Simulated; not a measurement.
All-electron atom: Cf2+ in [Rn] 5f10.

Method: Dirac Kohn-Sham, PBE, spin-unpolarised, spherical densities, point nucleus; open shells fill j = l - 1/2 first; computed with a radial shooting solver on a logarithmic mesh with Libxc functionals.

Energy parts (Ry):
total: -66217.1523
kinetic: 84590.7775
electron-nucleus: -174094.9887
Hartree: 24366.1698
exchange-correlation: -1079.1109

Orbitals (lengths in bohr, moments of r in powers of bohr; r(max) is where P^2 peaks):
| orbital | occ. | eigenvalue (Ry) | <r> | r(max) | small-component weight |
|---|---|---|---|---|---|
| 1s1/2 | 2 | -9956.676 | 0.01237 | 0.007182 | 1.49e-01 |
| 2s1/2 | 2 | -1906.176 | 0.05106 | 0.04389 | 3.55e-02 |
| 2p1/2 | 2 | -1840.733 | 0.04099 | 0.03074 | 3.56e-02 |
| 2p3/2 | 4 | -1453.147 | 0.05209 | 0.04050 | 2.92e-02 |
| 3s1/2 | 2 | -491.3529 | 0.1334 | 0.1244 | 1.23e-02 |
| 3p1/2 | 2 | -461.7959 | 0.1249 | 0.1147 | 1.22e-02 |
| 3p3/2 | 4 | -370.9964 | 0.1448 | 0.1340 | 1.03e-02 |
| 3d3/2 | 4 | -325.7835 | 0.1244 | 0.1025 | 1.02e-02 |
| 3d5/2 | 6 | -308.1015 | 0.1301 | 0.1075 | 9.79e-03 |
| 4s1/2 | 2 | -130.3711 | 0.2884 | 0.2761 | 4.56e-03 |
| 4p1/2 | 2 | -116.8455 | 0.2858 | 0.2716 | 4.45e-03 |
| 4p3/2 | 4 | -92.42600 | 0.3240 | 0.3081 | 3.73e-03 |
| 4d3/2 | 4 | -71.40401 | 0.3183 | 0.2949 | 3.52e-03 |
| 4d5/2 | 6 | -67.02928 | 0.3293 | 0.3050 | 3.35e-03 |
| 4f5/2 | 6 | -39.33488 | 0.3132 | 0.2557 | 3.01e-03 |
| 4f7/2 | 8 | -38.13608 | 0.3185 | 0.2600 | 2.94e-03 |
| 5s1/2 | 2 | -30.43582 | 0.5896 | 0.5643 | 1.56e-03 |
| 5p1/2 | 2 | -24.95204 | 0.6090 | 0.5772 | 1.45e-03 |
| 5p3/2 | 4 | -18.75352 | 0.6898 | 0.6506 | 1.18e-03 |
| 5d3/2 | 4 | -10.81685 | 0.7585 | 0.6917 | 9.71e-04 |
| 5d5/2 | 6 | -9.89816 | 0.7865 | 0.7149 | 9.12e-04 |
| 5f5/2 | 6 | -1.38628 | 1.167 | 0.8646 | 4.59e-04 |
| 5f7/2 | 4 | -1.26737 | 1.211 | 0.8831 | 4.34e-04 |
| 6s1/2 | 2 | -5.15673 | 1.305 | 1.190 | 3.73e-04 |
| 6p1/2 | 2 | -3.55316 | 1.458 | 1.293 | 2.96e-04 |
| 6p3/2 | 4 | -2.59939 | 1.724 | 1.508 | 2.08e-04 |

The highest occupied level is 5f7/2 at -17.243 eV. Summed over all electrons, <r^2> = 54.12 bohr^2, which gives a Langevin (diamagnetic) susceptibility term of -42.9 x 10^-6 cm^3/mol.

Run time: the run behind this took 0.24 s on one thread (processor not recorded).
